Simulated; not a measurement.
Cost and result for the atomization energy of CH₄GaNSe (`[NH2][Ga]1[CH2][Se]1`) (8 atoms, 8 bonds).

The species carries charge 0 and has multiplicity 1. Correlated methods include outer-core shells of Ga, Se, which these sets cover unevenly. Scalar relativity is left out up to krypton. Geometry: relaxed with PBE0-D4/def2-TZVP. It is one conformer, not always the lowest. Program: an electronic-structure code. All runs use 4 threads of an Arm Neoverse V2 on a shared host. Times are those of one run each, without the atoms' runs, and a repeat can differ threefold. Electronic energies, without spin–orbit coupling; frozen cores. CCSD(T)/CBS adds CCSD(T) − MP2 in def2-TZVPP to the MP2 limit, and its time is that of the two runs behind it. T1 = 0.013. With those shells the extrapolation isn't a true limit. B3LYP takes the VWN-RPA correlation (the form of Gaussian; ORCA's B3LYP/G). HSE06 is the plane-wave form, built on full-range PBE exchange.

CCSD(T)/CBS is a level of theory with its own doubt, some kJ/mol a heavy atom from the limit and from the frozen cores, so smaller differences don't rank the functionals.

| level | functions | wall time | atomization (kcal/mol) | difference from CCSD(T)/CBS | per bond |
| --- | --- | --- | --- | --- | --- |
| revPBE-D4/def2-TZVPP | 214 | 1.7 s | 607.5 | -7.7 | -1.0 |
| BHLYP-D4/def2-TZVPP | 214 | 3.1 s | 585.0 | -30.2 | -3.8 |
| HSE06-D4/def2-TZVPP | 214 | 3.2 s | 613.0 | -2.2 | -0.3 |
| CAM-B3LYP-D4/def2-TZVPP | 214 | 3.4 s | 608.3 | -6.9 | -0.9 |
| B3LYP-D4/def2-TZVPP (with forces) | 214 | 4.3 s | 606.5 | -8.7 | -1.1 |
| r2SCANh-D4/def2-TZVPP | 214 | 4.9 s | 607.9 | -7.3 | -0.9 |
| B2PLYP/def2-TZVPP | 214 | 4.9 s | 602.7 | -12.5 | -1.6 |
| PBE-QIDH/def2-TZVPP | 214 | 5.5 s | 609.1 | -6.1 | -0.8 |
| ωB97X-V/def2-TZVPP | 214 | 7 s | 613.3 | -1.9 | -0.2 |
| CCSD(T)/def2-SVP | 112 | 7.5 s | 565.3 | -49.9 | -6.2 |
| MP2/def2-QZVPP | 412 | 18 s | 620.1 | 4.9 | 0.6 |
| CCSD(T)/def2-TZVPP | 214 | 2.1 min | 596.3 | -18.9 | -2.4 |
| CCSD(T)/CBS(def2) | – | 2.4 min | 615.2 | 0.0 | 0.0 |

In def2-TZVPP, CCSD(T) changes the Hartree–Fock value by +193.3 kcal/mol (the triples alone add +13.5 kcal/mol) and MP2 changes it by +206.2 kcal/mol; breaking electron pairs costs correlation energy, which Hartree–Fock lacks. From BLYP to BHLYP (50 % exact exchange), in def2-TZVPP and without D4, the atomization energy moves by −19.4 kcal/mol: exact exchange takes away binding that semilocal exchange gives to molecules. The D4 term adds +7.0 kcal/mol with B3LYP and +3.6 kcal/mol with PBE0; it sums over pairs of atoms, weighted by their polarisabilities, and B3LYP, whose exchange is more repulsive, gets the larger term.

For some Ge, Se and Sn compounds the MP2-based and the directly extrapolated limit differ by 10 to 25 kJ/mol.
